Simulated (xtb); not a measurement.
Intended: Cl2Sc, charge +1, singlet, at a GFN2-xTB geometry (such geometries of metal compounds can be far from the true shape) (the multiplicity is a formal guess), atoms displaced at random by about 0.06 Å a coordinate, GFN2-xTB (xtb 6.7.1).

Input for xtb:
```
$ xtb mol.xyz --gfn 2 --chrg 1 --uhf 0 --opt --alpb methaol --json

# file mol.xyz
3

Sc     0.41413553     0.06211316     0.42250408
Cl     1.11428368     0.35179832    -1.71323289
Cl    -1.67563107    -0.30902639     1.17052101
```

The log (banner, timings and long lists left out):

```
   ID    Z sym.   atoms
    1   21 Sc     1
    2   17 Cl     2, 3

           -------------------------------------------------
          |                Calculation Setup                |
           -------------------------------------------------

########################################################################
[ERROR] Program stopped due to fatal error
-2- Could not setup defaults
-1- solv_model_loadInternalParam: solvent: 'methaol' is not parametrized
########################################################################
```

**Question.** What went wrong, and how is it mended?

**Answer.** The solvent name is misspelt. The program stops before any SCF cycle: `-1- solv_model_loadInternalParam: solvent: 'methaol' is not parametrized`. Mend: a solvent from the ALPB list, or none as in the mended run.
```diff
-$ xtb mol.xyz --gfn 2 --chrg 1 --uhf 0 --opt --alpb methaol --json
+$ xtb mol.xyz --gfn 2 --chrg 1 --uhf 0 --opt --json
```
The mended run converges to -9.70395 Eh.
